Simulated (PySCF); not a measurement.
Al2(mu-NH2)2(H)4 (Al₂H₈N₂), SMILES [NH2][AlH2].[AlH2][NH2] (of the two monomers; the molecule is their bridged dimer), neutral, multiplicity 1.

Geometry: B3LYP-D3(BJ)/def2-SVP. The isomer is the one that the SMILES or the coordinates give; other isomers of the formula were not compared.

Computed with B3LYP-D3(BJ)/def2-SVP (PySCF 2.14.0).

Frequencies are harmonic and unscaled.

```csv
mode,ν (cm⁻¹),IR (km/mol),moving atoms (share of kinetic energy)
1,98,26.7,"H 47 %, N 34 %, Al 19 %"
2,341,0.0,"Al 74 %, N 16 %, H 10 %"
3,370,0.0,"H 91 %, Al 9 %"
4,401,24.9,H 97 %
5,441,0.0,H 100 %
6,454,0.0,H 99 %
7,456,0.0,"N 50 %, Al 42 %, H 8 %"
8,523,0.1,"N 50 %, H 28 %, Al 22 %"
9,527,54.3,"N 45 %, Al 33 %, H 22 %"
10,594,0.0,"N 72 %, Al 16 %, H 11 %"
11,630,0.0,"H 75 %, N 25 %"
12,647,0.0,H 97 %
13,739,328.5,H 95 %
14,744,207.7,"H 61 %, N 26 %, Al 12 %"
15,765,636.7,"H 76 %, Al 18 %"
16,776,0.0,"H 92 %, Al 8 %"
17,809,0.0,H 100 %
18,849,0.0,H 93 %
19,856,0.0,"H 77 %, N 21 %"
20,859,609.8,"H 76 %, N 22 %"
21,1551,86.0,"H 91 %, N 9 %"
22,1561,0.0,H 93 %
23,1906,274.9,H 99 %
24,1908,0.0,H 95 %
25,1912,576.3,H 95 %
26,1916,0.0,H 98 %
27,3496,0.0,H 95 %
28,3497,57.2,H 95 %
29,3564,59.9,"H 92 %, N 8 %"
30,3565,0.0,"H 92 %, N 8 %"
```
